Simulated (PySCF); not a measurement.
A made-up structure of CHBBrF, singlet:

```
5
angstrom
F 0.8548 1.5439 -0.3553
C -0.0984 0.6479 -0.0231
B 0.0805 -0.7360 0.0281
Br 0.2008 -2.5548 0.1275
H 0.5360 -1.5360 -0.6611
```

It is relaxed with PBE-D4/def2-SVP and then PBE0-D4/def2-TZVP (PySCF 2.14 with density fitting (its default auxiliary sets; JK sets also for MP2 and CCSD(T))). Atoms count as bonded within 1.22 times the sum of their covalent radii (H–H: 0.88 Å). The end point is not checked to be a true minimum.

Problem. Does its bonding change? (Judge from chemistry; the calculation decides.)

Solution. The calculation gives: Yes. Formed: C2–H5; broken: B3–H5, Br4–H5.

Where it ends: The first stage lowers the energy by 5.78 eV in 30 steps. It ends as CHBBrF ([F][CH][B][Br]):
```
5
angstrom
F 0.2849 1.2477 -0.4841
C 0.6694 -0.0458 -0.4516
B -0.0723 -1.0917 0.1013
Br -0.9563 -2.5309 0.7939
H 1.6406 -0.2200 -0.9072
```

Labels in which every atom is bracketed show which atoms are joined, not bond orders.

For scale, one of the runs: PBE0-D4/def2-TZVP relaxation, 147 basis functions, launched by `OMP_NUM_THREADS=2 python run.py`. The run took 36 s on 2 CPU threads of an Intel Xeon (shared host), with 1.4 GiB of host memory at its peak.
